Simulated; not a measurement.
Reaction (formal exchange of groups at a Zn–C bond): `F[CH]([SiH3])[ZnH]` + `[AlH2][SiH3]` → `[AlH2][SiH2][ZnH]` + `FC[SiH3]`

Computed with an electronic-structure code on PBE0-D4/def2-TZVP structures; ΔE is electronic, products minus reactants. CBS: MP2 limit from def2 TZ/QZ plus the TZ coupled-cluster correction, frozen cores. This one scheme is used for every species. DFT in def2-TZVPP. Scalar relativity is left out up to krypton.

| level | ΔE (kJ/mol) |
| --- | --- |
| PBE-D4 | -65.0 |
| BHLYP-D4 | -62.7 |
| r2SCAN | -63.1 |
| r2SCANh | -64.7 |

Question: What does CCSD(T)/CBS give? (Best estimate.)

Answer: the program gave: -59.9 kJ/mol. The listed levels differ from it by -5.1, -2.8, -3.2, -4.8 kJ/mol.

Largest T1 diagnostic among the species: 0.015.

From r2SCAN to r2SCAN0 (25 % exact exchange), in def2-TZVPP and without D4, ΔE moves by −3.9 kJ/mol. In def2-TZVPP, CCSD(T) changes the Hartree–Fock value by +6.8 kJ/mol (the triples alone add +0.6 kJ/mol) and MP2 changes it by +9.3 kJ/mol.

CCSD(T)/CBS has its own doubt, a few kJ/mol, so smaller differences from it don't rank the levels.

Wall times of runs on species here (7 to 9 atoms): PBE-D4/def2-TZVPP single point (4 runs), 1.7 to 2.8 s each; PBE0-D4/def2-TZVP vibrational analysis (4 runs), 44 s to 2.2 min each. They ran on 2 to 4 threads of Arm Neoverse V2 or virtual AMD Turin (where recorded). Some hosts were shared with other jobs. The program was a development build.
